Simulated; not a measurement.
The radium ion Ra3+, configuration [Hg] 6p5 (the NIST ground configuration).

Method: Dirac Kohn-Sham, XLYP, spin-unpolarised, spherical densities, finite nucleus; open shells are shared between the two j in proportion to 2j + 1; Fermi nuclear charge, rms radius 5.7211 fm; computed with a radial shooting solver on a logarithmic mesh with Libxc functionals.

Energy parts (eV):
part                       energy
total                  -681355.52
kinetic                 815318.63
electron-nucleus      -1739651.18
Hartree                 255039.28
exchange-correlation    -12062.25

Orbitals (lengths in bohr, moments of r in powers of bohr; <r^-3> diverges for s and p1/2; r(max) is where P^2 peaks):
| orbital | occ. | eigenvalue (eV) | <r^-3> | r(max) | small-component weight |
|---|---|---|---|---|---|
| 1s1/2 | 2 | -103939.7 | - | 0.008784 | 1.15e-01 |
| 2s1/2 | 2 | -19103.99 | - | 0.05190 | 2.68e-02 |
| 2p1/2 | 2 | -18409.70 | - | 0.03742 | 2.70e-02 |
| 2p3/2 | 4 | -15333.65 | 30090 | 0.04585 | 2.32e-02 |
| 3s1/2 | 2 | -4756.161 | - | 0.1462 | 9.15e-03 |
| 3p1/2 | 2 | -4437.759 | - | 0.1356 | 9.10e-03 |
| 3p3/2 | 4 | -3737.606 | 7321 | 0.1525 | 8.00e-03 |
| 3d3/2 | 4 | -3219.696 | 1296 | 0.1177 | 7.89e-03 |
| 3d5/2 | 6 | -3074.479 | 1022 | 0.1222 | 7.60e-03 |
| 4s1/2 | 2 | -1184.693 | - | 0.3265 | 3.25e-03 |
| 4p1/2 | 2 | -1042.688 | - | 0.3229 | 3.16e-03 |
| 4p3/2 | 4 | -864.4273 | 1879 | 0.3561 | 2.73e-03 |
| 4d3/2 | 4 | -634.4330 | 308.3 | 0.3449 | 2.52e-03 |
| 4d5/2 | 6 | -601.3171 | 237.0 | 0.3547 | 2.42e-03 |
| 4f5/2 | 6 | -300.2490 | 56.31 | 0.3058 | 2.07e-03 |
| 4f7/2 | 8 | -292.0154 | 52.98 | 0.3102 | 2.03e-03 |
| 5s1/2 | 2 | -265.4030 | - | 0.6897 | 9.84e-04 |
| 5p1/2 | 2 | -212.4794 | - | 0.7139 | 8.94e-04 |
| 5p3/2 | 4 | -173.2947 | 410.5 | 0.7865 | 7.54e-04 |
| 5d3/2 | 4 | -96.2571 | 52.92 | 0.8674 | 5.69e-04 |
| 5d5/2 | 6 | -90.6788 | 40.07 | 0.8926 | 5.38e-04 |
| 6s1/2 | 2 | -57.9229 | - | 1.510 | 2.26e-04 |
| 6p1/2 | 1.66667 | -43.4144 | - | 1.665 | 1.79e-04 |
| 6p3/2 | 3.33333 | -37.1735 | 64.31 | 1.855 | 1.45e-04 |

The highest occupied level is 6p3/2 at -37.174 eV. The density falls to 0.001 e/bohr^3 at r = 3.76 bohr.

Time and hardware: the run behind this took 0.16 s on one thread (processor not recorded).
